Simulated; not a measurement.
Consider the formal exchange of groups at the Si–O bond: `C[O][Ti]([O]C)([O]C)[O][Si](O)(O)O` + ethanol → `OC[Si](O)(O)O` + `C[O][Ti]([O]C)([O]C)[O]C`.

Isolated molecules relaxed with PBE0-D4/def2-TZVP; ΔE leaves out vibrations. CCSD(T)/CBS is the MP2 limit (def2-TZVPP, def2-QZVPP) plus CCSD(T) − MP2 in def2-TZVPP, frozen cores. DFT in def2-TZVPP. For Ti outer-core shells are correlated without core-valence functions, which leaves a few kJ/mol of doubt a bond. Scalar relativity is left out up to krypton. Each species was taken in one conformer, which may not be the lowest.

`C[O][Ti]([O]C)([O]C)[O][Si](O)(O)O`:

Cartesian coordinates in Å:
```
C 0.839 -2.194 -1.718
O 0.932 -0.891 -1.234
Ti 0.688 0.387 -0.036
O 2.235 0.994 0.624
C 3.234 1.959 0.549
O -0.206 1.716 -0.813
C -1.110 2.041 -1.821
O -0.331 -0.316 1.310
Si -1.711 -1.071 1.662
O -1.719 -2.448 0.778
O -1.813 -1.327 3.277
O -3.060 -0.244 1.253
H 1.810 -2.694 -1.644
H 0.538 -2.178 -2.770
H 0.099 -2.761 -1.144
H 4.061 1.609 -0.079
H 2.852 2.896 0.130
H 3.626 2.163 1.551
H -2.138 1.888 -1.474
H -0.947 1.423 -2.711
H -0.990 3.093 -2.101
H -2.536 -2.948 0.791
H -0.987 -1.501 3.730
H -3.365 0.404 1.890
```

`CCO`:

Cartesian coordinates in Å:
```
C 0.088 -0.843 -0.340
C -0.443 0.462 0.213
O 0.535 1.197 0.920
H -0.707 -1.406 -0.836
H 0.501 -1.460 0.461
H 0.877 -0.666 -1.077
H -1.242 0.271 0.933
H -0.876 1.068 -0.596
H 1.266 1.377 0.323
```

`OC[Si](O)(O)O`:

Z-matrix (Å, degrees):
```
C
Si 1 1.868
O 1 1.423 2 111.4
H 1 1.100 2 109.9 3 124.3
H 1 1.094 2 110.9 3 -118.9
O 2 1.642 1 107.1 3 -45.9
O 2 1.635 1 105.6 3 -166.4
O 2 1.643 1 115.4 3 68.8
H 3 0.962 1 107.5 2 47.5
H 6 0.959 2 116.2 1 126.4
H 7 0.958 2 118.6 1 175.1
H 8 0.958 2 118.4 1 61.7
```

`C[O][Ti]([O]C)([O]C)[O]C`:

Z-matrix (Å, degrees):
```
Ti
C 1 3.044
C 1 3.043 2 102.9
C 1 3.043 2 102.9 3 -129.4
O 1 1.791 2 115.5 3 129.6
O 1 1.791 2 117.7 3 -1.1
O 1 1.791 2 14.8 3 54.4
C 1 3.044 2 123.6 3 115.3
O 1 1.791 2 94.1 3 -117.3
H 2 1.096 1 92.6 3 112.4
H 2 1.096 1 114.6 3 -135.9
H 2 1.095 1 122.7 3 -1.4
H 3 1.095 1 122.7 2 130.7
H 3 1.096 1 114.6 2 -94.7
H 3 1.096 1 92.6 2 16.9
H 4 1.096 1 92.6 2 -112.3
H 4 1.096 1 114.6 2 136.0
H 4 1.095 1 122.7 2 1.5
H 8 1.096 1 92.6 2 -132.3
H 8 1.095 1 122.6 2 113.9
H 8 1.096 1 114.7 2 -20.6
```

```tsv
level	ΔE (kJ/mol)
PBE-D4	198.6
B2PLYP	215.9
```

(1) What does CCSD(T)/CBS give? (An estimate is asked.)

Largest T1 diagnostic among the species: 0.021, so the coupled-cluster value is less sure than usual.

## Answers

(1) The program gave: +224.3 kJ/mol. The listed levels differ from it by -25.7, -8.4 kJ/mol.

From PBE to PBE0 (25 % exact exchange), in def2-TZVPP and without D4, ΔE moves by +12.6 kJ/mol. In def2-TZVPP, CCSD(T) changes the Hartree–Fock value by −10.4 kJ/mol (the triples alone add −2.6 kJ/mol) and MP2 changes it by −6.5 kJ/mol.

CCSD(T)/CBS has its own doubt, a few kJ/mol and more with outer-core shells, so smaller differences from it don't rank the levels.

Wall-clock times of runs on species here (9 to 24 atoms): PBE-D4/def2-TZVPP single point (4 runs), 2.1 to 5 s each on 2 to 11 threads, plus one NVIDIA H100 GPU for 2 of the runs; PBE0-D4/def2-TZVPP single point (4 runs), 2.2 to 5.5 s each on 2 to 11 threads, plus one NVIDIA H100 GPU for 2 of the runs; MP2/def2-QZVPP single point (4 runs), 6.5 to 33 s each on 2 to 11 threads, plus one NVIDIA H100 GPU for 2 of the runs; PBE0-D4/def2-TZVP relaxation (4 runs), 14 to 81 s each on 2 to 11 threads, plus one NVIDIA H100 GPU for 2 of the runs; PBE0-D4/def2-TZVP vibrational analysis, 63 s on 2 threads; CCSD(T)/def2-TZVPP single point (4 runs), 30 s to 6.7 min each on 2 to 11 threads, plus one NVIDIA H100 GPU for 2 of the runs. They ran on AMD EPYC 7R13 or Arm Neoverse V1 (where recorded). Some hosts and some GPUs were shared, so the times are rough. The program was a development build.
